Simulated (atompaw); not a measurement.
Plane-wave convergence, PAW (atompaw) potential for Ac

* Element: Ac (Z = 89)
* Generator: atompaw 4.2.0.5
* Type: PAW
* Functional: PBE
* Relativity: scalar-relativistic
* Frozen core: [Xe] 4f14 5d10
* Valence charge: 11
* Reference configuration: 5f0 6s2 6p6 6d1 7s1 7p0 (charge +1)
* Partial waves: 6s (bound): rc 2.15 bohr; 7s (bound): rc 3.00 bohr; 6p (bound): rc 2.35 bohr; 7p (bound, empty): rc 2.85 bohr; 6d (bound): rc 3.00 bohr; 6d channel at -0.15 Ry: rc 3.00 bohr; 5f (bound, empty): rc 3.00 bohr; 5f channel at 0.95 Ry: rc 1.80 bohr
* Local potential: bessel scheme, radius 2.00 bohr
* Core correction: smooth core density matched at 2.25 bohr
* Augmentation charge: gaussian compensation charge, radius 2.20 bohr; PAW radius 3.00 bohr; waves and projectors: custom polynom2 7 10 vanderbiltortho

The pseudo-atom Hamiltonian at the reference potential is diagonalised in spherical Bessel functions j_l(qr) that vanish at 20 bohr, with q² up to the cutoff. All-electron valence levels (Ry): 6s -3.4082, 7s -0.6374, 6p -1.9017, 7p -0.3779, 6d -0.5474, 5f -0.4113.

Task: How do the lowest levels (Ry) of each channel move with the cutoff, and are there ghosts?

Result:

```json
{"cutoff (Ry)": "8", "s #1": "-3.4067", "s #2": "-0.6365", "s #3": "-0.2024", "p #1": "-1.8943", "p #2": "-0.3731", "p #3": "-0.1229", "d #1": "-0.5380", "d #2": "-0.1481", "f #1": "-0.3972", "f #2": "-0.0817", "Σ f·Δε (mRy)": "57.5"}
{"cutoff (Ry)": "12", "s #1": "-3.4074", "s #2": "-0.6368", "s #3": "-0.2028", "p #1": "-1.8964", "p #2": "-0.3769", "p #3": "-0.1240", "d #1": "-0.5458", "d #2": "-0.1496", "f #1": "-0.4008", "f #2": "-0.0825", "Σ f·Δε (mRy)": "35.6"}
{"cutoff (Ry)": "18", "s #1": "-3.4081", "s #2": "-0.6372", "s #3": "-0.2032", "p #1": "-1.9012", "p #2": "-0.3774", "p #3": "-0.1244", "d #1": "-0.5465", "d #2": "-0.1497", "f #1": "-0.4084", "f #2": "-0.0828", "Σ f·Δε (mRy)": "3.9"}
{"cutoff (Ry)": "21", "s #1": "-3.4081", "s #2": "-0.6373", "s #3": "-0.2032", "p #1": "-1.9015", "p #2": "-0.3776", "p #3": "-0.1245", "d #1": "-0.5470", "d #2": "-0.1498", "f #1": "-0.4086", "f #2": "-0.0830", "Σ f·Δε (mRy)": "1.8"}
{"cutoff (Ry)": "30", "s #1": "-3.4081", "s #2": "-0.6374", "s #3": "-0.2032", "p #1": "-1.9016", "p #2": "-0.3777", "p #3": "-0.1246", "d #1": "-0.5472", "d #2": "-0.1499", "f #1": "-0.4106", "f #2": "-0.0833", "Σ f·Δε (mRy)": "0.7"}
{"cutoff (Ry)": "40", "s #1": "-3.4082", "s #2": "-0.6374", "s #3": "-0.2032", "p #1": "-1.9017", "p #2": "-0.3778", "p #3": "-0.1246", "d #1": "-0.5473", "d #2": "-0.1499", "f #1": "-0.4110", "f #2": "-0.0833", "Σ f·Δε (mRy)": "0.3"}
{"cutoff (Ry)": "400", "s #1": "-3.4082", "s #2": "-0.6374", "s #3": "-0.2033", "p #1": "-1.9017", "p #2": "-0.3779", "p #3": "-0.1247", "d #1": "-0.5474", "d #2": "-0.1499", "f #1": "-0.4113", "f #2": "-0.0833", "Σ f·Δε (mRy)": "0.0"}
```

Result: no extra level below or beside the all-electron valence levels (s, p, d, f tested); 10 mRy is reached at 18 Ry and 1 mRy at 30 Ry.

Timing: the atompaw run behind this needed 13 s on one thread (processor not recorded).
